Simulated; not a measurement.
Species: Ra87+. Configuration: 1s1 (the NIST ground configuration). All-electron calculation, non-relativistic Kohn-Sham, LB94 model potential, spin-polarised, spherical densities, point nucleus; open shells are filled with parallel spins first (spin-orbit coupling, left out, can overturn this in heavy ions); relativity is left out, which matters for an element this heavy. Program: a radial shooting solver on a logarithmic mesh with Libxc functionals.

Normalised radial functions P(r) = r R(r), r in bohr:

```
   r/bohr * 1s up, o 2s up (the largest magnitude, 6.89, reaches the edge; | marks zero, & curves that meet)
 0.001106                             | o   *
 0.001475                             |  o    *
 0.001967                             |   o      *
 0.002603                             |    o       *
 0.003472                             |     o          *
  0.00463                             |      o            *
 0.006176                             |       o              *
 0.008171                             |       o                 *
   0.0109                             |       o                  *
  0.01454                             |     o                   *
  0.01923                             |  o                   *
  0.02565                           o |                *
  0.03421                    o        |          *
  0.04563               o             |    *
  0.06038             o               | *
  0.08053               o             *
   0.1074                     o       *
   0.1421                          o  *
   0.1895                            o*
```

1s up: eigenvalue -105153 eV, 0 radial nodes, <r> = 0.0171 bohr, 90 % of the charge inside 0.0303 bohr. 2s up (empty): eigenvalue -26248 eV, 1 radial node at r = 0.0227 bohr, <r> = 0.0683 bohr, 90 % of the charge inside 0.104 bohr.

The calculation behind this took 0.06 s of wall time on one thread (processor not recorded).
